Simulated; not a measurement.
Values are calculated unless marked as measured or tabulated.
Question: These are the eigenvalues of the occupied orbitals of an atom or ion with whole-number occupations (hartree). Code: a radial shooting solver on a logarithmic mesh with Libxc functionals. Model: Dirac Kohn-Sham, PBE, spin-unpolarised, spherical densities, finite nucleus; Fermi nuclear charge, rms radius of each element as measured or else 0.836 A^(1/3) + 0.57 fm.

orbital  eigenvalue
1s1/2     -8166.893
2s1/2     -1725.184
2p1/2     -1692.820
2p3/2     -1149.741
3s1/2     -486.1019
3p1/2     -468.0293
3p3/2     -335.3842
3d3/2     -304.8608
3d5/2     -283.8912
4s1/2     -159.8220
4p1/2     -150.4412
4p3/2     -111.8418
4d3/2     -96.79785
4d5/2     -90.95533
4f5/2     -71.32427
4f7/2     -69.56949
5s1/2     -60.71174
5p1/2     -56.29199
5p3/2     -44.46954
5d3/2     -37.82951
5d5/2     -36.16178
6s1/2     -29.05851
5f5/2     -28.04446
5f7/2     -27.61649

Which element is it, and in what charge state? The configuration may be excited.

Answer: Z = 118, oganesson, charge +27: Og27+ in [Xe] 4f14 5d(3/2: 4, 5/2: 5) 5f(5/2: 6, 7/2: 6) 6s2. The list shows which subshells hold electrons but not how many an open one holds; the 1s level, -8166.9 hartree, gives Z - s = 127.8 by -(Z - s)^2/2, which with screening and relativity narrows Z to a few neighbours, and the depths of the outer levels then fix element, charge and occupations together.

Timing: the calculation behind this took 0.2 s (wall time) on one thread (processor not recorded).
